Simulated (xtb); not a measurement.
Pt, charge +2, triplet (GFN-xTB shapes and energies of metal compounds can be far from the true ones) (a state made from the parent by changing its charge; the spin is typed, not shown lowest); GFN1-xTB (xtb).

Input for xtb:
```
$ xtb mol.xyz --gfn 1 --chrg 2 --uhf 2 --json

# file mol.xyz
1

Pt     0.00000000     0.00000000     0.00000000
```

Output, abridged:

```
   ID    Z sym.   atoms
    1   78 Pt     1

           -------------------------------------------------
          |                Calculation Setup                |
           -------------------------------------------------

           -------------------------------------------------
          |                 G F N 1 - x T B                 |
           -------------------------------------------------

          ...................................................
          :                      SETUP                      :
          :.................................................:
          :  # basis functions                  10          :
          :  # atomic orbitals                   9          :
          :  # shells                            3          :
          :  # electrons                         8          :
          :  # halogen bonds                     0          :
          :  max. iterations                   250          :
          :  Hamiltonian                  GFN1-xTB          :
          :  restarted?                      false          :
          :  GBSA solvation                  false          :
          :  PC potential                    false          :
          :  electronic temp.          300.0000000     K    :
          :  accuracy                    1.0000000          :
          :  -> integral cutoff          0.2500000E+02      :
          :  -> integral neglect         0.1000000E-07      :
          :  -> SCF convergence          0.1000000E-05 Eh   :
          :  -> wf. convergence          0.2000000E-04 e    :
          :  Broyden damping             0.4000000          :
          :  net charge                          2          :
          :  unpaired electrons                  2          :
          ...................................................

 iter      E             dE          RMSdq      gap      omega  full diag
   1     -2.3728831 -0.237288E+01  0.226E+01    5.42       5.4  T
   2     -2.3728831  0.000000E+00  0.181E+01    5.40       5.4  T
   3     -2.3728831  0.000000E+00  0.139E+01    5.39       5.4  T
   4     -2.3728831  0.000000E+00  0.112E+01    5.38       5.4  T
   5     -2.3728831  0.000000E+00  0.892E+00    5.37       5.4  T
   6     -2.3728831  0.000000E+00  0.714E+00    5.37       5.4  T
   7     -2.3728831  0.000000E+00  0.571E+00    5.36       5.4  T
   8     -2.3728831  0.000000E+00  0.457E+00    5.36       5.4  T
[...]
         :: total energy              -2.372883058202 Eh    ::
[...]
         :: dispersion energy          0.000000000000 Eh    ::
         :: halogen bond corr.         0.000000000000 Eh    ::
         :: add. restraining           0.000000000000 Eh    ::
         :: total charge               2.000000000001 e     ::
         :::::::::::::::::::::::::::::::::::::::::::::::::::::

           -------------------------------------------------
          |                Property Printout                |
           -------------------------------------------------

    * Orbital Energies and Occupations

         #    Occupation            Energy/Eh            Energy/eV
      -------------------------------------------------------------
         1        1.6000           -1.6384053             -44.5833
         2        1.6000           -1.6384053             -44.5833
         3        1.6000           -1.6384053             -44.5833
         4        1.6000           -1.6384053             -44.5833
         5        1.6000           -1.6384053             -44.5833 (HOMO)
         6                         -1.4420341             -39.2397 (LUMO)
         7                         -1.2823782             -34.8953
         8                         -1.2823782             -34.8953
         9                         -1.2823782             -34.8953
      -------------------------------------------------------------
                  HL-Gap            0.1963712 Eh            5.3435 eV
             Fermi-level           -1.5891199 Eh          -43.2422 eV

  Mulliken/CM5 charges         n(s)   n(p)   n(d)
     1Pt    2.00000  2.00000   0.000  0.000  8.000

Wiberg/Mayer (AO) data.
largest (>0.10) Wiberg bond orders for each atom

 ---------------------------------------------------------------------------
     #   Z sym  total        # sym  WBO       # sym  WBO       # sym  WBO
 ---------------------------------------------------------------------------
     1  78 Pt   0.000
 ---------------------------------------------------------------------------

 dipole moment from electron density (au)
     X       Y       Z
   0.0000   0.0000   0.0000  total (Debye):    0.000

           -------------------------------------------------
          | TOTAL ENERGY               -2.372883058202 Eh   |
          | GRADIENT NORM               0.000000000000 Eh/α |
          | HOMO-LUMO GAP               5.343532226193 eV   |
           -------------------------------------------------

normal termination of xtb
```
